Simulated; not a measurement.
Exchange energies: the exact (Fock) value of the Kohn-Sham orbitals and density-functional approximations, in hartree. Species: Ga3+ [Ar] 3d10; N4+ [He] 2s1; Cr+ [Ar] 3d5. Calculated with a radial shooting solver on a logarithmic mesh with Libxc functionals: non-relativistic Kohn-Sham, PBE, spin-polarised, spherical densities, point nucleus. Every spin shell is full or empty, so the densities are truly spherical. Functionals are evaluated on that one density, not self-consistently.

| functional | Ga3+ | N4+ | Cr+ |
|---|---|---|---|
| exact | -72.7703 | -4.66478 | -47.5466 |
| LDA | -68.556 | -4.0450 | -44.438 |
| PBEsol | -70.928 | -4.4039 | -46.210 |
| revPBE | -72.729 | -4.6655 | -47.553 |
| WC | -72.104 | -4.5101 | -47.041 |
| AM05 | -68.955 | -4.1808 | -44.770 |
| SOGGA | -70.911 | -4.3957 | -46.197 |
| B86b | -72.927 | -4.6462 | -47.680 |
| G96 | -73.102 | -4.6591 | -47.742 |
| APBE | -73.206 | -4.6768 | -47.888 |
| revTPSS | -72.323 | -4.6757 | -47.329 |
| SCAN | -73.008 | -4.6587 | -47.740 |
| r2SCAN | -72.832 | -4.6565 | -47.615 |
| Tao-Mo | -72.420 | -4.6874 | -47.441 |
| TASK | -70.993 | -4.5902 | -46.262 |

Cost: 3 timed runs behind this took 0.06 to 0.13 s of wall time each, on one thread (processor not recorded).
